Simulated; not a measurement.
Reactions of GaH₅SSi (`[SiH3][GaH][SH]`).

Program: an electronic-structure code. Geometries: PBE0-D4/def2-TZVP. ΔE: electronic, gas phase. CBS: MP2 limit from def2 TZ/QZ plus the TZ coupled-cluster correction, frozen cores. This one scheme is used for every species. Double bonds are as drawn, so ΔE can hold a change between cis and trans. Functionals use def2-TZVPP. For Ga outer-core shells are correlated without core-valence functions, which leaves a few kJ/mol of doubt a bond. Scalar relativity is left out up to krypton. Each species was taken in one conformer, which may not be the lowest.

| reaction | ωB97M-V (kcal/mol) | CCSD(T)/CBS(def2) (kcal/mol) |
| --- | --- | --- |
| `[SiH3][GaH][SH]` + `B/C=C\[SiH](N)F` → `B/C=[CH]\[GaH][SiH3]` + `N[SiH](F)S` | 7.9 | 7.9 |
| `[SiH3][GaH][SH]` + `C/C=C\F` → `C/C=[CH]\[GaH][SH]` + `F[SiH3]` | -39.9 | -43.0 |
| `[SiH3][GaH][SH]` + `C#CCCF` → `F[CH2][GaH][SH]` + `C#CC[SiH3]` | 3.6 | 4.3 |
| `[SiH3][GaH][SH]` + `C=C(N)[SiH3]` → `C=C(N)[SiH2][SiH3]` + `[SH][GaH2]` | 4.9 | 5.2 |
| `[SiH3][GaH][SH]` + H–F → `[F][GaH][SiH3]` + H₂S | 0.5 | 3.2 |
| `[SiH3][GaH][SH]` + H₂ → `[SH][GaH2]` + SiH₄ | -0.7 | 1.0 |
| `[SiH3][GaH][SH]` + `N[SiH2]O[SiH3]` → `[SiH3]N[SiH2]O[SiH3]` + `[SH][GaH2]` | -8.5 | -7.6 |
| `[SiH3][GaH][SH]` + `OB[SiH3]` → `[SiH3]BO[SiH3]` + `[SH][GaH2]` | -14.3 | -13.7 |
| `[SiH3][GaH][SH]` + HCl → `[SiH3][GaH][Cl]` + H₂S | -6.7 | -5.6 |
| `[SiH3][GaH][SH]` + CH₄ → `[CH3][GaH][SH]` + SiH₄ | 7.4 | 7.6 |

Largest T1 diagnostic: 0.014, for `[F][GaH][SiH3]`.

Wall-clock times of runs on species here (2 to 14 atoms): PBE0-D4/def2-TZVPP single point (26 runs), 0.05 to 9 s each on 2 to 4 threads, plus one NVIDIA H100 GPU for 2 of the runs; PBE0-D4/def2-TZVP vibrational analysis (20 runs), 0.15 s to 3.7 min each on 2 to 4 threads. They ran on various AMD EPYC, Arm Neoverse and Intel Xeon processors (where recorded). Some hosts and some GPUs were shared, and the program was a development build.
